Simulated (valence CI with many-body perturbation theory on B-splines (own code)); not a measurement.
# Missing levels of Bh XLIII

Method: valence CI with perturbative core correlation (CI+MBPT): five valence electrons over a frozen Dirac-Fock core [Kr] 4d10 4f14, a basis of 11 s, 11 p, 10 d, 8 f, 5 g, 2 h functions for each j, with the one-electron correlation potential Σ1, the two-electron term Σ2, the three-electron term Σ3, Breit, model QED; selected CI, second order for the rest, scaled by the run's own slope (own B-spline code, finite nucleus).

No measured spectrum was set against this ion. As an estimate, large intervals hold to a few tenths of a per cent, small ones and those within an open d or f shell to about a per cent. The list stops below the first excitations out of the core. The start configuration was taken from a lighter ion of the sequence.

```json
{"Level": "(5s^2 5p1/2^2 5p3/2) J=3/2", "E (cm⁻¹)": "0"}
{"Level": "(5s^2 5p1/2^2 5d3/2) J=3/2", "E (cm⁻¹)": "1234200"}
{"Level": "(5s^2 5p1/2 5p3/2^2) J=3/2", "E (cm⁻¹)": "?"}
{"Level": "(5s^2 5p1/2^2 5d5/2) J=5/2", "E (cm⁻¹)": "?"}
{"Level": "(5s^2 5p1/2 5p3/2^2) J=5/2", "E (cm⁻¹)": "?"}
{"Level": "(5s^2 5p1/2 5p3/2^2) J=1/2", "E (cm⁻¹)": "1614700"}
{"Level": "(5s 5p1/2^2 5p3/2^2) J=5/2", "E (cm⁻¹)": "2351100"}
{"Level": "(5s 5p1/2^2 5p3/2^2) J=1/2", "E (cm⁻¹)": "2449300"}
{"Level": "(5s 5p1/2^2 5p3/2^2) J=3/2", "E (cm⁻¹)": "2456600"}
```

Levels are named by their leading jj configuration (3d3/2^4 stands for four electrons in 3d with j = 3/2), which in mixed levels can hold well under half, so a name can repeat and another be missing.

(1) The levels stand in rising order. What does the calculation give for the missing energies?

Results:

(1) (5s^2 5p1/2 5p3/2^2) J=3/2 1535700; (5s^2 5p1/2^2 5d5/2) J=5/2 1551900; (5s^2 5p1/2 5p3/2^2) J=5/2 1569100.

Cost: the run behind this took 2 min of wall time on one thread of Arm Neoverse V2. The host was shared with other jobs, which can slow a run.
